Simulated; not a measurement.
Reactions of C2H5GeN (`C#[C][GeH2][NH2]`).

Isolated molecules relaxed with PBE0-D4/def2-TZVP; ΔE leaves out vibrations. CBS: MP2 limit from def2 TZ/QZ plus the TZ coupled-cluster correction, frozen cores. This one scheme is used for every species. def2 core potentials past Kr. For Ge, Sb, Se outer-core shells are correlated without core-valence functions, which leaves a few kJ/mol of doubt a bond. Scalar relativity is left out up to krypton. Each species was taken in one conformer, which may not be the lowest.

Question: Order these by ΔE at CCSD(T)/CBS, lowest first. (An estimate is asked.)
A. `C#[C][GeH2][NH2]` + `[SiH3][SeH]` → `C#C[Se][SiH3]` + `[NH2][GeH3]`
B. `C#[C][GeH2][NH2]` + `O[BH][SbH2]` → `C#[C][GeH2][SbH2]` + `NBO`
C. `C#[C][GeH2][NH2]` + `[NH2][GeH2][NH2]` → `[NH2][GeH2][NH][GeH2][NH2]` + acetylene
D. `C#[C][GeH2][NH2]` + stibine → `C#[C][GeH2][SbH2]` + NH₃
E. `C#[C][GeH2][NH2]` + H₂ → `[NH2][GeH3]` + acetylene
F. `C#[C][GeH2][NH2]` + `C=C=N` → `C#CN=C=C` + `[NH2][GeH3]`
G. `C#[C][GeH2][NH2]` + `OCC1CC1` → `[NH2][GeH2][CH2]O` + `C#CC1CC1`
H. `C#[C][GeH2][NH2]` + `N[SiH](O)Cl` → `[NH2][GeH2][O][SiH](N)Cl` + acetylene

Answer: B (-161.7 kJ/mol), D (-51.9 kJ/mol), H (-40.5 kJ/mol), C (-7.0 kJ/mol), E (+6.5 kJ/mol), G (+30.9 kJ/mol), A (+64.1 kJ/mol), F (+93.6 kJ/mol).

Largest T1 diagnostic: 0.015, for `C#CN=C=C`.

Wall times of runs on species here (2 to 14 atoms): PBE0-D4/def2-TZVP relaxation (20 runs), 0.15 to 47 s each on 2 to 4 threads, plus one NVIDIA H100 GPU for 2 of the runs; PBE0-D4/def2-TZVP vibrational analysis (16 runs), 0.15 s to 2.3 min each on 2 to 4 threads. They ran on various AMD EPYC, Arm Neoverse and Intel Xeon processors (where recorded). Some hosts and some GPUs were shared, and the program was a development build.
